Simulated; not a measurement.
`F[Si]1([SiH3])CC1` + `[OH][GaH][Br]` → `[SiH3][O][GaH][Br]` + `F[SiH]1CC1` at 700 K and 1 bar (cleavage of the Si–Si bond).

Computed with an electronic-structure code on PBE0-D4/def2-TZVP structures; ΔE is electronic, products minus reactants. CBS: MP2 limit from def2 TZ/QZ plus the TZ coupled-cluster correction, frozen cores. For Br, Ga outer-core shells are correlated without core-valence functions, which leaves a few kJ/mol of doubt a bond. Scalar relativity is left out up to krypton. Each species was taken in one conformer, which may not be the lowest.

| species | CCSD(T)/CBS energy (Eh) | H − E (kJ/mol) | S (J/(mol·K)) |
| --- | --- | --- | --- |
| `F[Si]1([SiH3])CC1` | -758.28851 | 302.8 | 492.7 |
| `[OH][GaH][Br]` | -4573.71961 | 104.2 | 379.4 |
| `[SiH3][O][GaH][Br]` | -4864.03713 | 169.6 | 484.8 |
| `F[SiH]1CC1` | -468.00632 | 230.9 | 388.6 |

H − E and S are ideal-gas, rigid-rotor, harmonic terms from PBE0-D4/def2-TZVP, for one conformer and one mirror image of each species. 1 Eh = 2625.50 kJ/mol, R = 8.31446 J/(mol·K).

Problem. By hand: ΔE, ΔH, ΔS and ΔG.

Solution. ΔE = (-4864.03713) + (-468.00632) − (-758.28851) − (-4573.71961) = -0.03533 Eh = -92.8 kJ/mol. Δ(H − E) = 169.6 + 230.9 − 302.8 − 104.2 = -6.5, so ΔH = -99.3 kJ/mol. ΔS = 484.8 + 388.6 − 492.7 − 379.4 = 1.3 J/(mol·K). ΔG = -99.3 − 700 × (1.3)/1000 = -100.2 kJ/mol.

Problem. By hand: the equilibrium constant, and the temperature at which ΔG would vanish if ΔH and ΔS stayed fixed.

Solution. log₁₀ K = −ΔG/(RT ln 10) = 7.5. ΔH and −TΔS have one sign here, so there is no such temperature. One of them is within its doubt of zero, so this could turn.

The number of gas molecules stays the same, so ΔS is small and ΔH decides. A doubt of 5 kJ/mol in ΔE shifts log₁₀ K by 0.4 here. Other conformers and mirror images would add mixing entropy, several J/(mol·K) or more a flexible species. Modes under 60 cm⁻¹, often nearly free rotors, make the harmonic entropy too high. These are equilibria of isolated gas molecules and say nothing of rates. Largest T1 diagnostic: 0.012 (customary marks: 0.02 for closed shells, 0.045 for open ones).

Wall times of runs on species here (5 to 12 atoms): PBE0-D4/def2-TZVP relaxation (4 runs), 29 s to 2.7 min each; PBE0-D4/def2-TZVP vibrational analysis (4 runs), 2 to 3.7 min each. They ran on 2 to 4 threads of Arm Neoverse V1 or Intel Xeon Platinum 8259CL (where recorded). Some hosts were shared, so the times are rough. The program was a development build.
